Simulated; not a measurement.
Reactions of AlH$_{5}$SSn, SMILES `[AlH2][S][SnH3]`.

Isolated molecules relaxed with PBE0-D4/def2-TZVP; ΔE leaves out vibrations. CCSD(T)/CBS adds triple-zeta CCSD(T) − MP2 to the extrapolated MP2 energy (def2 sets, frozen cores). This one scheme is used for every species. Elements past krypton have def2 core potentials. For Se, Sn outer-core shells are correlated without core-valence functions, which leaves a few kJ/mol of doubt a bond. Scalar relativity is left out up to krypton. Each species was taken in one conformer, which may not be the lowest. Close contacts that the SMILES don't draw, and that count in the energies: S···Al 2.54 Å in `[AlH2][O]CS`.

**Question.** Order these by ΔE at CCSD(T)/CBS, lowest first. (An estimate is asked.)
A. `[AlH2][S][SnH3]` + `C#CC#CC` → `C#CC#[C][AlH2]` + `C[S][SnH3]`
B. `[AlH2][S][SnH3]` + `C[SeH]` → `C[Se][SnH3]` + `[AlH2][SH]`
C. `[AlH2][S][SnH3]` + `OCS` → `SC[O][SnH3]` + `[AlH2][SH]`
D. `[AlH2][S][SnH3]` + CH₃SH → `C[S][AlH2]` + `[SH][SnH3]`
E. `[AlH2][S][SnH3]` + `FCOCS` → `[AlH2][O]CS` + `FC[S][SnH3]`
F. `[AlH2][S][SnH3]` + CH₃NH₂ → `C[NH][SnH3]` + `[AlH2][SH]`
G. `[AlH2][S][SnH3]` + `NC=O` → `N[C](=O)[SnH3]` + `[AlH2][SH]`

**Answer.** E (-0.23 eV), B (-0.07 eV), D (+0.18 eV), C (+0.33 eV), F (+0.84 eV), G (+0.98 eV), A (+1.07 eV).

Largest T1 diagnostic: 0.016, for `N[C](=O)[SnH3]`.

Wall-clock times of runs on species here (5 to 10 atoms): PBE0-D4/def2-TZVP relaxation (19 runs), 1.9 to 62 s each on 2 to 4 threads, plus one NVIDIA H100 GPU for one of the runs; PBE0-D4/def2-TZVP vibrational analysis (16 runs), 7 s to 3.9 min each on 2 to 4 threads. They ran on various AMD EPYC, Arm Neoverse and Intel Xeon processors (where recorded). Some hosts and some GPUs were shared, and the program was a development build.
